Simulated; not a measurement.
Reactions of `CSC(C)C`.

Gas-phase electronic energies from the program, PBE0-D4/def2-TZVP geometries. CBS: MP2 limit from def2 TZ/QZ plus the TZ coupled-cluster correction, frozen cores. This one scheme is used for every species, atoms too. DFT in def2-TZVPP. Open shells (•) are unrestricted, without spin–orbit coupling. Spin–orbit coupling would lower the free atoms: a little for C, S. Elements past krypton have def2 core potentials. For Sn, Te outer-core shells are correlated without core-valence functions, so the limit isn't a true one: a few kJ/mol of doubt a bond, and 10 to 20 or more in all where bonds break to atoms. Each species was taken in one conformer, which may not be the lowest.

```csv
reaction,PBE0-D4 (kJ/mol)
`CSC(C)C` + `BNB` → `BN(B)C` + `CC(C)S`,30
`CSC(C)C` + H₂ → `CCSC` + CH₄,-66
`CSC(C)C` → `[CH3]`• + `CC(C)[S]`•,322
`CSC(C)C` + H–F → `CC(C)F` + CH₃SH,21
`CSC(C)C` → `CCSC` + `[CH2]` (triplet),436
`CSC(C)C` + NH₃ → `CSC(C)N` + CH₄,10
`CSC(C)C` + `FC(F)(F)[TeH]` → `C[Te]C(F)(F)F` + `CCSC`,-10
`CSC(C)C` + `OC1=CN1` → `CC1=C(O)N1` + `CC(C)S`,-35
`CSC(C)C` + `[OH][Sn][OH]` → `CC(C)[O][Sn][OH]` + CH₃SH,40
`CSC(C)C` → 4 C• + 10 H• + S•,5721
```

**Question.** Give the CCSD(T)/CBS values in the same order. (Best estimate.)

**Answer.** Computed: 28, -62, 329, 29, 441, 15, -14, -31, 43, 5686 kJ/mol.

Largest T1 diagnostic: 0.018, for `[OH][Sn][OH]`.

Wall times of runs on species here (2 to 15 atoms): PBE0-D4/def2-TZVPP single point (21 runs), 0.05 to 14 s each on 2 to 4 threads, plus one NVIDIA H100 GPU for one of the runs; PBE0-D4/def2-TZVP vibrational analysis (19 runs), 0.15 s to 4.4 min each on 2 to 4 threads. They ran on various AMD EPYC, Arm Neoverse and Intel Xeon processors (where recorded). Some hosts and some GPUs were shared with other jobs. The program was a development build.
